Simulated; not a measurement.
Ideal-gas functions of CH3F2InS, SMILES `C[S][In]([F])[F]` at 800 K and 1 bar, from a frequency run at PBE0-D4/def2-TZVP.

Molar mass 199.92 g/mol, point group Cs (symmetry number 1), electronic degeneracy 1, moments of inertia 121.675, 330.136, 448.606 u Å². Harmonic wavenumbers (cm⁻¹, unscaled): 52, 64, 88, 136, 139, 184, 374, 594, 610, 711, 974, 986, 1356, 1466, 1471, 3077, 3167, 3180.

Use S(trans) = R[1.5 ln M + 2.5 ln T − 1.1517]; rotational temperatures θ = 24.2544 K / I; S(rot) = R[ln(√π/σ · √(T³/θAθBθC)) + 1.5]; for each mode x = 1.438777 ν̃/T, S = R[x/(eˣ − 1) − ln(1 − e⁻ˣ)] and H = RT x/(eˣ − 1); 1 cm⁻¹ = 0.0119627 kJ/mol; R = 8.31446 J/(mol·K).

Question: By hand: the entropy, in J/(mol·K).

Answer: Translation 195.4. Rotation: θ = 0.1993, 0.0735, 0.0541 K, giving 130.3. Vibration, mode by mode: 28.02, 26.29, 23.65, 20.04, 19.86, 17.55, 11.77, 8.15, 7.95, 6.81, 4.64, 4.56, 2.70, 2.31, 2.29, 0.22, 0.19, 0.18, in all 187.2. Electronic 0.0. Sum 512.9 J/(mol·K).

Question: By hand: H − E and G − E in kJ/mol, counted from the electronic energy.

Answer: Zero-point energy ½ × 18629 × 0.0119627 = 111.4; thermal vibration 60.9; translation, rotation and pV give 4 RT = 26.6. H − E = 198.9 kJ/mol, and G − E = 198.9 − 800 × 512.9/1000 = -211.4 kJ/mol.

Vibration gives 36 % of the entropy, 117.9 J/(mol·K) of it from the modes under 150 cm⁻¹: soft modes count most, and the harmonic formula is weakest for them. The sum counts one conformer and one mirror image; others add a mixing term.

Wall-clock times of runs on this molecule (8 atoms): PBE0-D4/def2-TZVP relaxation, 60 s; PBE0-D4/def2-TZVP vibrational analysis, 2.1 min. They ran on 4 threads of Arm Neoverse V1. The hosts were shared with other jobs. The program was a development build.
